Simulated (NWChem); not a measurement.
```csv
,SMILES,formula,geometry optimised at
A,[NH]=[Cr](=[S])([SH])[Cl],CrNH2S2Cl,B3LYP/6-31G* (spherical d)
B,CC[Te]N,C2H7NTe,PBE-D3(BJ)/def2-SVP
C,O[Si](F)(F)I,SiHOIF2,PBE0/def2-SVP
D,[Cl][BeH],BeHCl,PBE-D3(BJ)/def2-SVP
```

### Question
Rank by dipole moment, lowest first, as NWChem gives it at BP86/def2-SVP; def2 core potentials past Kr. Flexible species stand in one conformer each, which need not be the lowest.

### Answer
D (0.28 D), C (1.54 D), B (2.20 D), A (2.86 D)
